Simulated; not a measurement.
Reactions of CH₈AlBSi₂ (`C[Si]1([SiH3])[BH][AlH]1`).

Gas-phase electronic energies from the program, PBE0-D4/def2-TZVP geometries. CCSD(T)/CBS adds triple-zeta CCSD(T) − MP2 to the extrapolated MP2 energy (def2 sets, frozen cores). Functionals use def2-TZVPP. def2 core potentials past Kr. For Br, I, Mg outer-core shells are correlated without core-valence functions, which leaves a few kJ/mol of doubt a bond. Scalar relativity is left out up to krypton. Each species was taken in one conformer, which may not be the lowest. Close contacts that the SMILES don't draw, and that count in the energies: H···Al 1.90 Å in `C[Si]1([SiH3])[BH][AlH]1`.

```csv
reaction,PBE-D4 (kJ/mol),CCSD(T)/CBS(def2) (kJ/mol)
`C[Si]1([SiH3])[BH][AlH]1` + `OC1[SiH2]S1` → `[SiH3]OC1[SiH2]S1` + `C[SiH]1[BH][AlH]1`,-3,-27
`C[Si]1([SiH3])[BH][AlH]1` + `OCN[SiH3]` → `OC([SiH3])N[SiH3]` + `C[SiH]1[BH][AlH]1`,86,77
`C[Si]1([SiH3])[BH][AlH]1` + `[NH2][Mg][OH]` → `[NH2][Mg][O][SiH3]` + `C[SiH]1[BH][AlH]1`,-43,-72
`C[Si]1([SiH3])[BH][AlH]1` + `O[CH2][AlH][Cl]` → `[SiH3]O[CH2][AlH][Cl]` + `C[SiH]1[BH][AlH]1`,-22,-44
`C[Si]1([SiH3])[BH][AlH]1` + `O[SiH](Br)O[SiH3]` → `[SiH3]O[SiH](Br)O[SiH3]` + `C[SiH]1[BH][AlH]1`,-24,-52
`C[Si]1([SiH3])[BH][AlH]1` + `C[NH][AlH][SH]` → `C[SiH]1[BH][AlH]1` + `[SiH3]C[NH][AlH][SH]`,77,67
`C[Si]1([SiH3])[BH][AlH]1` + HI → `[SiH3]I` + `C[SiH]1[BH][AlH]1`,-16,-32
```

Largest T1 diagnostic: 0.016, for `C[Si]1([SiH3])[BH][AlH]1`.

Wall times of runs on species here (2 to 14 atoms): PBE-D4/def2-TZVPP single point (16 runs), 0.4 to 6.5 s each on 2 to 4 threads, plus one NVIDIA H100 GPU for one of the runs; CCSD(T)/def2-TZVPP single point (16 runs), 0.8 s to 16 min each on 2 to 4 threads, plus one NVIDIA H100 GPU for one of the runs. They ran on various AMD EPYC, Arm Neoverse and Intel Xeon processors (where recorded). Some hosts and some GPUs were shared, and the program was a development build.
